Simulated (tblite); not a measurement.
Species: C2H7N2Si2 (doublet state).
Cartesian coordinates in Å at the GFN2-xTB level; atoms count from 1:
```xyz
13
C2H7N2Si2 angstrom
C      3.5798    0.5369    0.1276
C      2.5802   -0.0978   -0.0760
Si     1.0329   -1.0568   -0.4115
N     -0.2553    0.0903   -0.3295
Si    -1.8729   -0.0570   -0.9367
N     -2.7696    1.1578   -0.1002
H      4.4571    1.0907    0.3061
H      0.8734   -2.0943    0.6202
H      1.0767   -1.6523   -1.7514
H     -0.0165    1.0081    0.0110
H     -2.2692   -1.4539   -0.7237
H     -2.7030    1.1938    0.9095
H     -3.7181    1.3351   -0.3855
```

Computed geometry: GFN2-xTB, gas phase. This method treats the open shell by occupation alone, without spin polarisation.

Masses are those of the commonest isotopes; rigid-rotor values at the optimised geometry. The values belong to one conformer with, in the numbering `[CH:1]#[C:2][SiH2:3][NH:4][SiH:5][NH2:6]`, C2–Si3–N4–Si5 163°, Si3–N4–Si5–N6 162°, N4–Si5–N6–H -51° and 172°.

**Question.** What are A, B and C (MHz)?

**Answer.** Ia = 76.14, Ib = 537.90, Ic = 596.65 u·Å²; 505379 MHz·u·Å²/I gives A = 6637, B = 939.5, C = 847.0 MHz.

**Question.** What kind of rotor is it?

**Answer.** A near-prolate asymmetric top; Ray's κ = -0.968.

**Question.** Is it planar, by Δ = Ic − Ia − Ib?

**Answer.** Not planar: Δ = Ic − Ia − Ib = -17.40 u·Å². For a rigid frame Δ = −2 Σ m c², so Σ m c² = 8.70 u·Å² lies off the ab plane: 4.63 from hydrogen and 4.07 from heavier atoms. The atom farthest from that plane is 1.48 Å away.

**Question.** Give the other two planar moments, Paa and Pbb, and the rms extents of the mass along the axes.

**Answer.** Paa = Σ m a² = (Ib + Ic − Ia)/2 = 529.20 and Pbb = Σ m b² = (Ia + Ic − Ib)/2 = 67.44 u·Å². With the mass M = 115.01 u, the rms extents √(P/M) along a, b and c are 2.15, 0.77, 0.28 Å.

**Question.** Where do the levels up to J = 2 lie, in cm⁻¹?

**Answer.** Above 0(0,0):
J = 1: 1(0,1) 0.0596, 1(1,1) 0.2497, 1(1,0) 0.2527
J = 2: 2(0,2) 0.1787, 2(1,2) 0.3658, 2(1,1) 0.3750, 2(2,1) 0.9452, 2(2,0) 0.9452

**Question.** Estimate the classical rotational partition function at 10 K, 200 K and 298.15 K.

**Answer.** Point group C1, symmetry number σ = 1; q = (√π/σ)·√((kT/h)³/(ABC)), k/h = 20836.6 MHz/K: 2320 at 10 K, 207000 at 200 K, 378000 at 298.15 K.

For this open shell read J as N, the rotation without spin; fine and hyperfine splittings come on top. Its GFN2-xTB frequencies are all real (lowest 23 cm⁻¹). Constants of a rigid frame at the computed geometry: no zero-point averaging, no centrifugal distortion.

The run took 0.66 s wall on one thread, AMD EPYC 9R45 (x86_64), no GPU, shared host. This is the geometry optimisation.
